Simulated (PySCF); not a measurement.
Match the calculated data to a structure.

All candidates are C6H12O.

| technique | computed result |
| --- | --- |
| Polarisability | 78.6 au [wB97X-D/def2-SVPD] |
| 13C NMR | chemical shifts (computed TMS as zero) by class: 139.2 (1 C), 133.3 (1 C), 71.3 (1 C), 56.9 (1 C), 24.8 (1 C), 16.6 (1 C) ppm [GIAO PBE0/pcSseg-1] |
| NMR, other nuclei | isotropic shieldings of nuclei other than C and H, by class: 315 (1 O) ppm [GIAO PBE0/pcSseg-1] |
| Dipole | 1.45 D [wB97X-D/def2-SVPD] |
| UV, strongest line | among the 8 lowest singlet transitions: S3 at 7.13 eV (174 nm, f = 0.388) [TDDFT wB97X-D/def2-SVPD] |
| 1H NMR | chemical shifts (computed TMS as zero) by class: 5.92 (1 H), 4.15 (2 H), 3.28 (3 H), 1.85 (3 H), 1.85 (3 H) ppm [GIAO PBE0/pcSseg-1] |
| Rotational structure | rotational constants A, B, C: 3.114, 2.048, 1.484 GHz [GFN2-xTB] |
| UV, first state | lowest singlet excitation: 6.83 eV (181 nm, f = 0.005) [TDDFT wB97X-D/def2-SVPD] |
| Triplet | lowest triplet excitation (Tamm–Dancoff): 4.47 eV [TDA wB97X-D/def2-SVPD] |

Gas-phase values; electronic properties from PySCF, density fitting. Levels stand in brackets. The structure is a single GFN2-xTB conformer in the gas phase; no vibrational or solvent corrections. NMR values are class means; diastereotopic atoms form classes of their own.

Problem. Which candidate is it?
A. `C/C=C/OC(C)C`
B. `C[C@@H]1CC[C@H](O)C1`
C. `C/C=C(/C)COC`

Solution. C. It is `C/C=C(/C)COC`. Numbering: `[CH3:1]/[CH:2]=[C:3](/[CH3:4])[CH2:5][O:6][CH3:7]`. Its formula, C6H12O, gives 1 degree of unsaturation: 0 rings and 1 π bond in the structure found. 6 carbons fall into 6 classes; from least to most shielded: fully substituted alkene carbon [C3] (139.2 ppm), alkene CH carbon [C2] (133.3 ppm), sp3 carbon bound to oxygen [C5] (71.3 ppm), methoxy carbon [C7] (56.9 ppm), allylic carbon [C4] (24.8 ppm), allylic carbon [C1] (16.6 ppm). Hydrogen classes from least to most shielded: 1 H on an alkene CH carbon, C2 (5.92 ppm), 2 H on an sp3 carbon bound to oxygen, C5 (4.15 ppm), 3 H on a methoxy carbon, C7 (3.28 ppm, a mean of values up to 0.7 ppm apart in this geometry), 3 H on an allylic carbon, C4 (1.85 ppm, a mean of values up to 0.8 ppm apart in this geometry), 3 H on an allylic carbon, C1 (1.85 ppm, a mean of values up to 0.5 ppm apart in this geometry). The other shieldings belong to: 315 ppm, ether oxygen [O6]. The optimised geometry has point group C1 and is an asymmetric top.

The others, at the same levels:
- `C/C=C/OC(C)C` fails: its computed lowest singlet excitation is 6.54 eV (190 nm, f = 0.020) (against 6.83 eV), rotational constant A is 5.928 GHz (against 3.114 GHz) and smallest rotational constant is 1.179 GHz (against 1.484 GHz).
- `C[C@@H]1CC[C@H](O)C1` fails: its computed 13C shifts are 80.4 (1 C), 46.9 (1 C), 38.6 (1 C), 34.1 (1 C), 33.5 (1 C), 26.5 (1 C) ppm, 1H shifts are 4.27 (1 H), 2.66 (1 H), 2.02 (1 H), 2.00 (1 H), 1.67 (1 H), 1.31 (1 H), 1.21 (1 H), 1.02 (3 H), 0.66 (1 H), -0.38 (1 H) ppm and rotational constant A is 4.359 GHz (against 3.114 GHz).

Each candidate is one conformer, not necessarily the lowest. The conformers computed, where there is a choice (atom-mapped SMILES and torsion angles):
- `[CH3:1]/[CH:2]=[C:3](/[CH3:4])[CH2:5][O:6][CH3:7]`: C2–C3–C5–O6 -113°, C3–C5–O6–C7 69°
- `[CH3:1]/[CH:2]=[CH:3]/[O:4][CH:5]([CH3:6])[CH3:7]`: C2–C3–O4–C5 0°, C3–O4–C5–C6 159°

The conformers of `C[C@@H]1CC[C@H](O)C1` aren't listed.

Run times: 5 timed runs behind this (inputs of 19 atoms) took 23 to 68 s of wall time each (median 58 s), on one thread (processor not recorded). For example: PBE0/pcSseg-1 NMR shielding (2 runs), 23 to 50 s each; TDDFT wB97X-D/def2-SVPD (2 runs), 58 to 64 s each. The times give a sense of scale, and aren't a controlled comparison.
